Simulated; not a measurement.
`CC(C)C(N)=O` + `O[SiH2]N[SiH3]` → `CN([SiH3])[SiH2]O` + `CCC(N)=O`  (substitution at a C–C bond)

Computed with an electronic-structure code on PBE0-D4/def2-TZVP structures; ΔE is electronic, products minus reactants. CCSD(T)/CBS adds triple-zeta CCSD(T) − MP2 to the extrapolated MP2 energy (def2 sets, frozen cores). DFT in def2-TZVPP. One conformer a species, not always the lowest.

`CC(C)C(N)=O`:

Cartesian coordinates in Å:
```
C -0.034 -0.365 -1.582
C -0.244 0.228 -0.194
C -1.534 -0.282 0.438
C 0.929 -0.158 0.694
N 1.649 0.874 1.199
O 1.202 -1.315 0.934
H 0.872 0.024 -2.053
H -0.883 -0.130 -2.229
H 0.060 -1.449 -1.510
H -0.293 1.320 -0.275
H -2.389 -0.046 -0.199
H -1.706 0.166 1.419
H -1.481 -1.364 0.564
H 2.432 0.668 1.794
H 1.420 1.830 1.001
```

`O[SiH2]N[SiH3]`:

```xyz
11

O     0.740    2.140   -0.179
Si   -0.623    1.219   -0.187
N    -0.427   -0.345    0.502
Si    0.474   -1.673   -0.141
H     1.142    2.337    0.668
H    -0.952    1.117   -1.624
H    -1.709    1.867    0.598
H    -0.865   -0.484    1.401
H     1.699   -1.969    0.653
H     0.870   -1.295   -1.520
H    -0.348   -2.913   -0.170
```

`CN([SiH3])[SiH2]O`:

Cartesian coordinates in Å:
```
C -0.467 -1.043 -1.072
N 0.026 0.078 -0.276
Si 1.655 0.572 -0.587
Si -0.935 0.684 1.013
O -0.789 -0.102 2.454
H -1.553 -1.131 -0.983
H -0.025 -1.999 -0.766
H -0.242 -0.898 -2.135
H 1.799 0.958 -2.019
H 1.974 1.721 0.294
H 2.621 -0.535 -0.333
H -0.503 2.066 1.306
H -2.348 0.585 0.555
H -1.212 -0.956 2.549
```

`CCC(N)=O`:

```xyz
12

C     0.314    1.656   -0.100
C    -0.477    0.365   -0.121
C     0.343   -0.827    0.333
N    -0.163   -2.036   -0.020
O     1.365   -0.719    0.978
H    -0.323    2.504   -0.360
H     0.739    1.827    0.889
H     1.143    1.620   -0.809
H    -0.886    0.168   -1.118
H    -1.338    0.433    0.554
H    -1.019   -2.126   -0.533
H     0.303   -2.865    0.307
```

| level | ΔE (kcal/mol) |
| --- | --- |
| r2SCAN-D4 | 11.1 |
| r2SCAN | 11.1 |

What does CCSD(T)/CBS give? (Best estimate.)

Computed: +11.6 kcal/mol. The listed levels differ from it by -0.5, -0.5 kcal/mol.

Largest T1 diagnostic among the species: 0.013.

CCSD(T)/CBS has its own doubt, a few kJ/mol and more with outer-core shells, so smaller differences from it don't rank the levels.

Wall times of runs on species here (11 to 15 atoms): PBE0-D4/def2-TZVPP single point (4 runs), 1.9 to 10 s each on 2 to 4 threads, plus one NVIDIA H100 GPU for 2 of the runs; r2SCAN-D4/def2-TZVPP single point (4 runs), 2.5 to 10 s each on 2 to 4 threads, plus one NVIDIA H100 GPU for 2 of the runs; PBE0-D4/def2-TZVP relaxation (4 runs), 27 s to 1.9 min each on 2 to 4 threads, plus one NVIDIA H100 GPU for 2 of the runs; PBE0-D4/def2-TZVP vibrational analysis (2 runs), 82 s to 2.3 min each on 2 to 4 threads, plus one NVIDIA H100 GPU for one of the runs. They ran on various AMD EPYC and Arm Neoverse processors. The hosts and some GPUs were shared with other jobs. The program was a development build.
